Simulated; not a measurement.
Species: Sm3+. Configuration: [Xe] 4f5. Method: Dirac Kohn-Sham, PBE, spin-unpolarised, spherical densities, point nucleus; open shells fill j = l - 1/2 first; computed with a radial shooting solver on a logarithmic mesh with Libxc functionals.

Unscreened Slater integrals over Kohn-Sham orbitals (eV). Large and small components are both included. Empty in this configuration: 4f7/2.

| integral | value |
|---|---|
| F0(4f5/2,4f5/2) | 28.045 |
| F2(4f5/2,4f5/2) | 13.156 |
| F4(4f5/2,4f5/2) | 8.2183 |
| F0(4f5/2,5p3/2) | 18.133 |
| F2(4f5/2,5p3/2) | 6.3958 |
| G2(4f5/2,5p3/2) | 3.4081 |
| G4(4f5/2,5p3/2) | 2.6263 |
| F0(4f5/2,5p1/2) | 18.893 |
| G2(4f5/2,5p1/2) | 3.8766 |
| F0(4f5/2,5s1/2) | 20.431 |
| G3(4f5/2,5s1/2) | 4.0502 |
| F0(4f5/2,4f7/2) | 27.891 |
| F2(4f5/2,4f7/2) | 13.078 |
| F4(4f5/2,4f7/2) | 8.1681 |
| G2(4f5/2,4f7/2) | 13.053 |
| G4(4f5/2,4f7/2) | 8.1532 |
| G6(4f5/2,4f7/2) | 5.8552 |
| F0(5p3/2,5p3/2) | 15.216 |
| F2(5p3/2,5p3/2) | 8.2392 |
| F0(5p3/2,5p1/2) | 15.593 |
| G2(5p3/2,5p1/2) | 8.3692 |
| F0(5p3/2,5s1/2) | 16.304 |
| G1(5p3/2,5s1/2) | 10.816 |
| F0(5p3/2,4f7/2) | 18.092 |
| F2(5p3/2,4f7/2) | 6.4329 |
| G2(5p3/2,4f7/2) | 3.4702 |
| G4(5p3/2,4f7/2) | 2.6668 |
| F0(5p1/2,5p1/2) | 16.011 |
| F0(5p1/2,5s1/2) | 16.802 |
| G1(5p1/2,5s1/2) | 11.540 |
| F0(5p1/2,4f7/2) | 18.847 |
| G4(5p1/2,4f7/2) | 2.9949 |
| F0(5s1/2,5s1/2) | 17.753 |
| F0(5s1/2,4f7/2) | 20.374 |
| G3(5s1/2,4f7/2) | 4.1010 |
| F0(4f7/2,4f7/2) | 27.740 |
| F2(4f7/2,4f7/2) | 13.002 |
| F4(4f7/2,4f7/2) | 8.1194 |
| F6(4f7/2,4f7/2) | 5.8303 |

Timing: the calculation behind this took 0.23 s (wall time) on one thread (processor not recorded).
